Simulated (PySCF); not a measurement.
²⁹Si chemical shifts

In vacuum, equivalent nuclei averaged, a single conformation, non-relativistic. Geometry from GFN2-xTB; PBE0/pcSseg-1 with gauge-including orbitals; PySCF 2.14.0 with density-fitted response routines.

Shieldings were converted by a linear fit to measured shifts: ²⁹Si: δ = 279.94 − 0.822σ (rms 8.9 ppm, 72 shifts, 25.8 ppm with the 6 outliers that the fit left out vs TMS, solution or neat liquid). A few per cent of atoms miss by over 2 rms, more outside the fitted compound classes.

**Question.** Give the ²⁹Si shifts of `N[SiH2]C#CC#CC=O`, `N#CC1=C[C@H]([SiH2]CCl)C[SiH2]1`, `O=C(O)/C=C(/F)C[SiH2]F`, `C/N=C\C#C[C@@H]1[SiH2][C@@H]1[SiH2]Cl`, `O=C[C@@H]1OC[C@@H](F)[Si@H]1F`, `O=C/C(=C\O[SiH3])C(F)F`.

**Answer.** 
| compound | environment | δ (ppm) |
| --- | --- | --- |
| N[SiH2]C#CC#CC=O | silicon bonded to C, N, 2 H | -60.1 |
| [N:1]#[C:2][C:3]1=[CH:4][C@H:5]([SiH2:6][CH2:7][Cl:8])[CH2:9][SiH2:10]1 | Si10: silicon bonded to 2 C, 2 H, in a 5-membered ring | -26.2 |
| [N:1]#[C:2][C:3]1=[CH:4][C@H:5]([SiH2:6][CH2:7][Cl:8])[CH2:9][SiH2:10]1 | Si6: silicon bonded to 2 C, 2 H | -33.3 |
| O=C(O)/C=C(/F)C[SiH2]F | silicon bonded to C, F, 2 H | -8.8 |
| [CH3:1]/[N:2]=[CH:3]\[C:4]#[C:5][C@@H:6]1[SiH2:7][C@@H:8]1[SiH2:9][Cl:10] | Si9: silicon bonded to C, Cl, 2 H | -18.1 |
| [CH3:1]/[N:2]=[CH:3]\[C:4]#[C:5][C@@H:6]1[SiH2:7][C@@H:8]1[SiH2:9][Cl:10] | Si7: silicon bonded to 2 C, 2 H, in a 3-membered ring | -111.2 |
| O=C[C@@H]1OC[C@@H](F)[Si@H]1F | silicon bonded to 2 C, F, H, in a 5-membered ring | 2.1 |
| O=C/C(=C\O[SiH3])C(F)F | silicon bonded to O, 3 H | -40.4 |

**Question.** Order these by ²⁹Si shift, lowest first.
A. O=CO[C@@]1(F)[SiH2]C[C@H]1F
B. O=C1CC(O[SiH](F)F)C1
C. CSC[Si](C)(C)CF
D. C=C1C[C@@H]1[C@]1(Cl)C[SiH2]1
E. CS[Si](C)(C)CCF
F. CCSC[C@H](C)[SiH2]F

**Answer.** D (-112.6 ppm, silicon bonded to 2 C, 2 H, in a 3-membered ring), B (-61.8 ppm, silicon bonded to 2 F, O, H), A (-37.1 ppm, silicon bonded to 2 C, 2 H, in a 4-membered ring), C (-8.9 ppm, silicon bonded to 4 C), F (0.2 ppm, silicon bonded to C, F, 2 H), E (12.0 ppm, silicon bonded to 3 C, S).

Run times: 12 timed runs behind this (PBE0/pcSseg-1 NMR shielding; inputs of 13 to 21 atoms) took 24 to 95 s of wall time each (median 65 s), on one thread of various Arm Neoverse processors. The hosts were shared with other jobs.
